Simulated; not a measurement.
Reactions of C$_{3}$H$_{10}$Si$_{2}$ (`C=C(C)[SiH2][SiH3]`).

Gas-phase electronic energies from the program, PBE0-D4/def2-TZVP geometries. CBS: MP2 limit from def2 TZ/QZ plus the TZ coupled-cluster correction, frozen cores. This one scheme is used for every species. Elements past krypton have def2 core potentials. For Se, Sn outer-core shells are correlated without core-valence functions, which leaves a few kJ/mol of doubt a bond. Scalar relativity is left out up to krypton. One conformer a species, not always the lowest.

Problem. Order these by ΔE at CCSD(T)/CBS, lowest first. (Estimate.)
A. `C=C(C)[SiH2][SiH3]` + `CBO` → `CBO[SiH2][SiH3]` + propene
B. `C=C(C)[SiH2][SiH3]` + `[OH][Sn][Cl]` → `[SiH3][O][Sn][Cl]` + `C=C(C)[SiH3]`
C. `C=C(C)[SiH2][SiH3]` + `[SiH3]N[SiH2]Cl` → `C[SiH2]N[SiH2]Cl` + `C=C[SiH2][SiH3]`
D. `C=C(C)[SiH2][SiH3]` + `[NH2][AlH][SeH]` → `[SiH3][NH][AlH][SeH]` + `C=C(C)[SiH3]`
E. `C=C(C)[SiH2][SiH3]` + `O[Si]O` → `O[Si]O[SiH3]` + `C=C(C)[SiH3]`
F. `C=C(C)[SiH2][SiH3]` + `CC(N)N` → `CNC(C)N` + `C=C[SiH2][SiH3]`

Solution. B (-26.3 kcal/mol), E (-22.5 kcal/mol), A (-17.6 kcal/mol), D (-12.6 kcal/mol), C (-9.3 kcal/mol), F (+9.5 kcal/mol).

Largest T1 diagnostic: 0.017, for `[OH][Sn][Cl]`.

Wall times of runs on species here (4 to 15 atoms): PBE0-D4/def2-TZVP relaxation (16 runs), 5.5 s to 3.9 min each; PBE0-D4/def2-TZVP vibrational analysis (15 runs), 16 s to 4.9 min each. They ran on 2 to 4 threads of various AMD EPYC, Arm Neoverse and Intel Xeon processors (where recorded). Some hosts were shared with other jobs. The program was a development build.
